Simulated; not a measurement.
The same ligand exchange along the group Al, Ga, In.

Gas-phase electronic energies from the program, PBE0-D4/def2-TZVP geometries. CCSD(T)/CBS is the MP2 limit (def2-TZVPP, def2-QZVPP) plus CCSD(T) − MP2 in def2-TZVPP, frozen cores. This one scheme is used for every species. Functionals use def2-TZVPP. Elements past krypton have def2 core potentials. For Ga, In, Sn outer-core shells are correlated without core-valence functions, which leaves a few kJ/mol of doubt a bond. Scalar relativity is left out up to krypton. Each species was taken in one conformer, which may not be the lowest.

```json
{"reaction": "`[AlH2][SiH3]` + `C[O][SnH]([OH])[Cl]` → `C[O][SnH]([Cl])[O][SiH3]` + `[AlH3]`", "PBE0-D4 (kcal/mol)": "-19.1", "B2PLYP (kcal/mol)": "-24.0", "ωB97M-V (kcal/mol)": "-24.7"}
{"reaction": "`[SiH3][GaH2]` + `C[O][SnH]([OH])[Cl]` → `C[O][SnH]([Cl])[O][SiH3]` + `[GaH3]`", "PBE0-D4 (kcal/mol)": "-16.9", "B2PLYP (kcal/mol)": "-20.9", "ωB97M-V (kcal/mol)": "-21.3"}
{"reaction": "`[SiH3][InH2]` + `C[O][SnH]([OH])[Cl]` → `C[O][SnH]([Cl])[O][SiH3]` + `[InH3]`", "PBE0-D4 (kcal/mol)": "-14.3", "B2PLYP (kcal/mol)": "-17.7", "ωB97M-V (kcal/mol)": "-18.3"}
```

(1) Give the CCSD(T)/CBS values in the same order. (Estimate.)

Largest T1 diagnostic: 0.014, for `[InH3]`.

Answers

(1) The program gave: -24.1, -20.9, -17.7 kcal/mol.

Wall-clock times of runs on species here (4 to 13 atoms): PBE0-D4/def2-TZVPP single point (8 runs), 0.35 to 8 s each on 2 threads, plus one NVIDIA H100 GPU for one of the runs; PBE0-D4/def2-TZVP vibrational analysis (6 runs), 6 to 44 s each on 2 threads. The processor was AMD EPYC 7R13 (where recorded). Some hosts and some GPUs were shared, so the times are rough. The program was a development build.
